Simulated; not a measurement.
Basis sets compared for ZrMeCl3 (CH3Cl3Zr). The state is a singlet with charge 0. Geometry PBE-D4/def2-SVP. The program on 4 threads of Arm Neoverse V1 on a shared host; times are rough, and most runs start from earlier orbitals.

```xyz
8

Zr    0.732   -0.399   -0.573
C    -0.848    0.462    0.663
H    -1.849    0.222    0.242
H    -0.746    1.569    0.713
H    -0.798    0.059    1.699
Cl    2.733    0.273    0.449
Cl    0.408    0.528   -2.702
Cl    0.369   -2.714   -0.492
```

In the def2 sets Zr takes a core potential, while STO-3G treats all electrons; there is no spin–orbit coupling.

STO-3G and 6-31G are all-electron sets without relativity, so their totals don't compare with the def2 sets.

Binding counts from free atoms (Zr triplet, C triplet, H doublet, Cl doublet) in the same basis, without a counterpoise term.

```json
{"level": "HF/STO-3G", "functions": "62", "energy (Eh)": "-4906.4921", "HOMO (eV)": "-10.38", "LUMO (eV)": "3.65", "binding per atom (eV)": "–", "wall time": "0.51 s"}
{"level": "HF/def2-TZVP", "functions": "200", "energy (Eh)": "-1464.9549", "HOMO (eV)": "-11.82", "LUMO (eV)": "1.45", "binding per atom (eV)": "3.03", "wall time": "2.4 s"}
{"level": "PBE-D4/def2-SVP", "functions": "114", "energy (Eh)": "-1466.7455", "HOMO (eV)": "-7.19", "LUMO (eV)": "-3.05", "binding per atom (eV)": "–", "wall time": "1.6 s"}
{"level": "PBE-D4/def2-TZVP", "functions": "200", "energy (Eh)": "-1467.2735", "HOMO (eV)": "-7.25", "LUMO (eV)": "-3.18", "binding per atom (eV)": "–", "wall time": "3 s"}
{"level": "r2SCAN-D4/def2-TZVP", "functions": "200", "energy (Eh)": "-1467.7887", "HOMO (eV)": "-7.58", "LUMO (eV)": "-3.04", "binding per atom (eV)": "–", "wall time": "7 s"}
{"level": "PBE0-D4/def2-SVP", "functions": "114", "energy (Eh)": "-1466.8407", "HOMO (eV)": "-8.64", "LUMO (eV)": "-2.28", "binding per atom (eV)": "4.06", "wall time": "2.6 s"}
{"level": "PBE0-D4/def2-TZVP", "functions": "200", "energy (Eh)": "-1467.3623", "HOMO (eV)": "-8.63", "LUMO (eV)": "-2.35", "binding per atom (eV)": "4.01", "wall time": "4.4 s"}
```

Estimate the rows for PBE-D4/def2-TZVPD, r2SCAN-D4/def2-TZVPD, PBE0-D4/def2-TZVPD.


| level | functions | energy (Eh) | HOMO (eV) | LUMO (eV) | binding per atom (eV) | wall time |
| --- | --- | --- | --- | --- | --- | --- |
| PBE-D4/def2-TZVPD | 242 | -1467.2750 | -7.26 | -3.21 | – | 4.3 s |
| r2SCAN-D4/def2-TZVPD | 242 | -1467.7901 | -7.57 | -3.04 | – | 9 s |
| PBE0-D4/def2-TZVPD | 242 | -1467.3638 | -8.62 | -2.38 | 4.01 | 6.5 s |
